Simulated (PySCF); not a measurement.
Geometry (Å), X unknown:
```json
{"atom": "X1", "x": "0.01", "y": "2.26", "z": "-0.02"}
{"atom": "Cl2", "x": "2.32", "y": "2.23", "z": "0.04"}
{"atom": "Cl3", "x": "-0.02", "y": "4.51", "z": "-0.03"}
{"atom": "Cl4", "x": "-2.31", "y": "2.19", "z": "-0.10"}
{"atom": "N5", "x": "0.02", "y": "0.23", "z": "-0.01"}
{"atom": "C6", "x": "0.02", "y": "-0.92", "z": "0.00"}
{"atom": "C7", "x": "0.02", "y": "-2.37", "z": "0.03"}
{"atom": "H8", "x": "-0.08", "y": "-2.75", "z": "-1.00"}
{"atom": "H9", "x": "-0.82", "y": "-2.72", "z": "0.64"}
{"atom": "H10", "x": "0.96", "y": "-2.73", "z": "0.46"}
```

Total charge 0, multiplicity 1, PBE0-D3(BJ)/def2-SVP geometry.

GIAO shieldings of the other atoms, PBE0, x2c-TZVPall-2c with free s on X and pcSseg-1 elsewhere, two-component X2C with screened spin–orbit coupling, gas phase (PySCF).

```json
{"atoms": "N5", "spin-free (ppm)": "55.0", "with spin–orbit (ppm)": "37.4"}
{"atoms": "C6", "spin-free (ppm)": "63.9", "with spin–orbit (ppm)": "60.2"}
{"atoms": "C7", "spin-free (ppm)": "182.7", "with spin–orbit (ppm)": "182.6"}
{"atoms": "H8/H9/H10", "spin-free (ppm)": "28.94", "with spin–orbit (ppm)": "29.04"}
```

The difference holds spin–orbit coupling.

Q: What is X, and roughly what is its own shielding with spin–orbit coupling?

A: X is gold (Au); σ = 9365 ppm at X1. The compound is AuCl3(NCMe) (CC#[N]->[Au]([Cl])([Cl])[Cl], C$_{2}$H$_{3}$AuCl$_{3}$N).

Run times: of two timed runs behind this (inputs of 10 atoms), the shorter needed 3.2 min of wall time and the longer 14 min, on one thread of Arm Neoverse V2. The hosts were shared, so the times are rough.
